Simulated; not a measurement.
Reactions of CH7AlOSi2, SMILES `O=C[SiH2][SiH2][AlH2]`.

Computed with an electronic-structure code on PBE0-D4/def2-TZVP structures; ΔE is electronic, products minus reactants. CCSD(T)/CBS is the MP2 limit (def2-TZVPP, def2-QZVPP) plus CCSD(T) − MP2 in def2-TZVPP, frozen cores. This one scheme is used for every species, atoms too. Functionals use def2-TZVPP. B3LYP here is the variant with VWN-RPA as its local correlation; programs differ in this. No spin–orbit coupling; open shells (•) take unrestricted orbitals. Spin–orbit coupling would lower the free atoms: a little for Al, C, O, Si. One conformer a species, not always the lowest. Close contacts that the SMILES don't draw, and that count in the energies: Cl···Al 2.53 Å in `[AlH2][SiH2][SiH2]Cl`; H···Al 2.01 Å in `[AlH2][SiH2][SiH2][SiH3]`.

```csv
reaction,B2PLYP (kJ/mol),B3LYP-D4 (kJ/mol),ωB97M-V (kJ/mol),CCSD(T)/CBS(def2) (kJ/mol)
`O=C[SiH2][SiH2][AlH2]` + CH₄ → `C[SiH2][SiH2][AlH2]` + `C=O`,-4,-1,-7,-7
`O=C[SiH2][SiH2][AlH2]` + HCl → `[AlH2][SiH2][SiH2]Cl` + `C=O`,-126,-125,-137,-131
`O=C[SiH2][SiH2][AlH2]` + `OC[SiH](F)F` → `F[SiH](F)C[O][AlH2]` + `O=C[SiH2][SiH3]`,-136,-132,-133,-127
`O=C[SiH2][SiH2][AlH2]` + CH₄ → `C[SiH2]C=O` + `[AlH2][SiH3]`,16,21,11,18
`O=C[SiH2][SiH2][AlH2]` + `C[SiH](O)F` → `C[SiH](F)[O][AlH2]` + `O=C[SiH2][SiH3]`,-159,-155,-156,-152
`O=C[SiH2][SiH2][AlH2]` + `BC` → `CB[SiH2][SiH2][AlH2]` + `C=O`,1,-6,-10,-11
`O=C[SiH2][SiH2][AlH2]` + SiH₄ → `[AlH2][SiH2][SiH2][SiH3]` + `C=O`,-22,-28,-33,-35
`O=C[SiH2][SiH2][AlH2]` + NH₃ → `N[SiH2]C=O` + `[AlH2][SiH3]`,-40,-34,-42,-34
`O=C[SiH2][SiH2][AlH2]` + `NB(O)F` → `OB(F)[NH][AlH2]` + `O=C[SiH2][SiH3]`,-95,-90,-95,-89
`O=C[SiH2][SiH2][AlH2]` → Al• + C• + 7 H• + O• + 2 Si•,3688,3741,3743,3749
```

Largest T1 diagnostic: 0.018, for Al•.

Wall times of runs on species here (2 to 15 atoms): PBE0-D4/def2-TZVPP single point (21 runs), 0.2 to 6 s each; PBE0-D4/def2-TZVP vibrational analysis (16 runs), 1.5 s to 5.3 min each. They ran on 2 to 4 threads of various AMD EPYC and Arm Neoverse processors (where recorded). Some hosts were shared, so the times are rough. The program was a development build.
